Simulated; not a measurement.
The mean radii <r> (bohr) of the occupied orbitals of an atom or ion are listed with their occupations. Method: Dirac Kohn-Sham, Wu-Cohen GGA, spin-unpolarised, spherical densities, point nucleus; computed with a radial shooting solver on a logarithmic mesh with Libxc functionals.

orbital      occ.       <r>
1s1/2           2  0.009361
2s1/2           2   0.03849
2p1/2           2   0.02983
2p3/2           4   0.04370
3s1/2           2    0.1026
3p1/2           2   0.09506
3p3/2           4    0.1198
3d3/2           4    0.1020
3d5/2           6    0.1086
4s1/2           2    0.2206
4p1/2           2    0.2167
4p3/2           4    0.2616
4d3/2           4    0.2528
4d5/2           6    0.2644
4f5/2           6    0.2435
4f7/2           8    0.2489
5s1/2           2    0.4354
5p1/2           2    0.4430
5p3/2           4    0.5303
5d3/2           4    0.5585
5d5/2           6    0.5838
6s1/2           2    0.8790
6p1/2           2    0.9354
5f5/2           6    0.6661
5f7/2           8    0.6817
6p3/2           4     1.155
6d3/2         3.2     1.426
6d5/2         4.8     1.516
7s1/2           2     2.009
7p1/2    0.666667     2.339
7p3/2     1.33333     3.068
7d3/2         0.8     5.842
7d5/2         1.2     6.248

Name the element and its charge. Open shells, if any, are shared by 2j + 1.

Answer. Z = 114, flerovium, charge 0: Fl in [Rn] 5f14 6d8 7s2 7p2 7d2. The 1s radius gives Z: for a bare nucleus <r> = (2 gamma + 1)/(2Z) with gamma = sqrt(1 - (Z/c)^2), 0.009254 bohr for Z = 114, and screening makes it slightly larger (0.009361 here). The occupations add up to 114, and the charge is Z minus that.

The calculation behind this needed 0.27 s of wall time on one thread (processor not recorded).
